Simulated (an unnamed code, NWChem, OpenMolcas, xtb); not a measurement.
## Redistribution: CBrF3 + C2H5Cl → C2H3F3 + CH2BrCl

Gas-phase species: CBrF3 (bromofluoroform) `FC(F)(F)Br`, singlet; C2H5Cl (chloroethane) `CCCl`, singlet; C2H3F3 (1,1,1-trifluoroethane) `CC(F)(F)F`, singlet; CH2BrCl (bromochloromethane) `ClCBr`, singlet. The partners trade Br for CH3; both sit on C, so the bond types are kept.

Shapes, held fixed at every level: PBE0-D4/def2-TZVP. Programs: unnamed code, NWChem 7.3.0, OpenMolcas 26.06, xtb 6.7.1, xtb 6.7.1 later snapshot. A level may come from different programs for different species; with the same settings they agree closely. The zero-point and thermal change to 298 K, harmonic and unscaled (PBE0-D4/def2-TZVP), is +0.3 kJ/mol.

Question: Estimate the reaction enthalpy at 298 K.

Answer: From tabulated heats of formation (Active Thermochemical Tables, CRC Handbook of Chemistry and Physics), ΔH(298 K) = -25.9 kJ/mol. Nearest: B3LYP/6-31G* (spherical functions) (-0.5); farthest: CCSD(T)/def2-TZVPP (-9.3). 9 of 9 levels lie within 10 kJ/mol. The heats of C2H3F3 (1,1,1-trifluoroethane) come from older tables and can be uncertain by 10 kJ/mol or more. Relativity is left out for Br. Outer-core shells of Br are correlated, in sets that cover them unevenly.

| level | kind | ΔH (kJ/mol) | computed − measured |
| --- | --- | --- | --- |
| GFN2-xTB | semi-empirical | -29.9 | -4.1 |
| SPW92/def2-TZVPP | LDA | -24.8 | +1.1 |
| PBE-D4/def2-TZVPP | GGA | -25.3 | +0.6 |
| B3LYP/6-31G* (spherical functions) | global hybrid | -26.4 | -0.5 |
| B3LYP-D4/def2-TZVPP | global hybrid | -31.0 | -5.2 |
| r2SCAN0-D4/def2-TZVPP | global hybrid | -31.5 | -5.6 |
| B2PLYP/def2-TZVPP | double hybrid | -33.9 | -8.0 |
| CCSD/def2-SVP | coupled cluster or CI | -33.1 | -7.2 |
| CCSD(T)/def2-TZVPP | coupled cluster or CI | -35.2 | -9.3 |

Time and hardware: PBE0-D4/def2-TZVP vibrational analysis in the unnamed code (4 runs, 5 to 8 atoms), 15 to 66 s each on 2 to 4 threads. The times give a sense of scale. Some hosts were shared, and the unnamed code was a development build.
